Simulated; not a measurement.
Results of a calculation; reference values are marked as such.
Question: Isoelectronic series with 71 electrons, all held in the configuration [Xe] 4f14 5d1 6s2, which need not be the ground one along the series. Code: a radial shooting solver on a logarithmic mesh with Libxc functionals. Model: Dirac Kohn-Sham, LDA (Slater exchange, Perdew-Wang correlation), spin-unpolarised, spherical densities, finite nucleus; open shells are shared between the two j in proportion to 2j + 1; Fermi nuclear charge, rms radius of each element as measured or else 0.836 A^(1/3) + 0.57 fm. Total energies (hartree) and mean radii <r> (bohr):

ion,E (hartree),5d5/2,5d3/2,6s1/2,4f7/2
Lu,-14570.3571,2.948,2.781,3.612,0.7327
Hf+,-15086.3253,2.193,2.121,3.095,0.6817
Ta2+,-15613.4323,1.884,1.833,2.751,0.6418
W3+,-16151.7389,1.692,1.651,2.500,0.6087
Re4+,-16701.3372,1.554,1.519,2.306,0.5804
Os5+,-17262.2704,1.446,1.415,2.148,0.5557
Ir6+,-17834.7214,1.358,1.330,2.017,0.5337
Pt7+,-18418.7130,1.284,1.257,1.904,0.5139
Au8+,-19014.4077,1.220,1.195,1.806,0.4960
Hg9+,-19621.8871,1.164,1.140,1.720,0.4796
Tl10+,-20241.3245,1.114,1.091,1.643,0.4645
Pb11+,-20872.8089,1.069,1.048,1.574,0.4505
Bi12+,-21516.5113,1.028,1.008,1.511,0.4376
Po13+,-22172.5263,0.9915,0.9715,1.454,0.4255
At14+,-22841.1939,0.9576,0.9382,1.401,0.4142
Rn15+,-23522.1154,0.9264,0.9075,1.353,0.4035
Fr16+,-24216.2278,0.8974,0.8790,1.308,0.3935
Ac18+,-25643.8419,0.8454,0.8277,1.227,0.3751
Th19+,-26377.2203,0.8219,0.8045,1.191,0.3667
Pa20+,-27124.9513,0.7999,0.7827,1.156,0.3586
U21+,-27885.5080,0.7791,0.7621,1.124,0.3509

Estimate the row of Ra17+.

Answer: E (hartree) -24923.3028; 5d5/2 0.8705; 5d3/2 0.8524; 6s1/2 1.266; 4f7/2 0.3841.

Cost: 22 timed runs behind this needed 0.22 to 0.27 s of wall time each (median 0.23 s), on one thread (processor not recorded).
